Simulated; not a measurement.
No III, configuration [Rn] 5f14. Calculated with a radial shooting solver on a logarithmic mesh with Libxc functionals: Dirac Kohn-Sham, LDA (Slater exchange, Perdew-Wang correlation), spin-unpolarised, spherical densities, finite nucleus; Fermi nuclear charge, rms radius 5.9 fm (estimated from 0.836 A^(1/3) + 0.57 fm).

Normalised radial functions P(r) = r R(r) (large component), r in bohr:

```
   r/bohr * 5d5/2, o 6s1/2, + 5f7/2 (the largest magnitude, 1.38, reaches the edge; | marks zero, & curves that meet)
 0.001733                             & o
 0.002034                             &  o
 0.002368                             &  o
 0.002779                             &  o
 0.003261                             &  o
 0.003796                             &  o
 0.004455                             &  o
 0.005228                             &  o
 0.006086                             &  o
 0.007142                             & o
 0.008314                             & o
 0.009757                             &o
  0.01145                             &o
  0.01333                             &*
  0.01564                            o+*
  0.01836                           o +*
  0.02137                          o  + *
  0.02508                         o   +  *
  0.02943                         o   +   *
  0.03426                         o   +    *
   0.0402                          o  |+    *
   0.0468                           o |+      *
  0.05493                             o+       *
  0.06446                             | +o       *
  0.07504                             |  + o     *
  0.08806                             |   + o    *
   0.1033                             |     & *
   0.1203                             |  o * +
   0.1412                            &|        +
   0.1643                      * o    |         +
   0.1929                 *   o       |          +
   0.2263              *      o       |         +
   0.2635              *         o    |       +
   0.3092                   *         |o   +
   0.3628                            *+       o
   0.4224                       +     |        *  o
   0.4957                 +           |          o       *
   0.5817            +                |    o                   *
   0.6772          +              o   |                          *
   0.7947        +       o            |                        *
   0.9252         +o                  |                   *
    1.086       o   +                 |             *
    1.274         o    +              |       *
    1.483             o   +           |   *
    1.741                  o +        | *
    2.043                      &      |*
    2.378                        +o   *
    2.791                          +o *
    3.275                           +o*
    3.812                            +&
    4.474                            +&
    5.208                             &
    6.112                             &
    7.172                             &
     8.35                             &
    9.798                             &
```

5d5/2: eigenvalue -154.45 eV, 2 radial nodes at r = 0.138, 0.368 bohr, <r> = 0.729 bohr, 90 % of the charge inside 1.06 bohr. 6s1/2: eigenvalue -78.807 eV, 5 radial nodes at r = 0.0126, 0.0534, 0.138, 0.301, 0.639 bohr, <r> = 1.21 bohr, 90 % of the charge inside 1.72 bohr. 5f7/2: eigenvalue -19.960 eV, 1 radial node at r = 0.360 bohr, <r> = 1.07 bohr, 90 % of the charge inside 1.74 bohr.

Cost: the run behind this needed 0.21 s of wall time on one thread (processor not recorded).
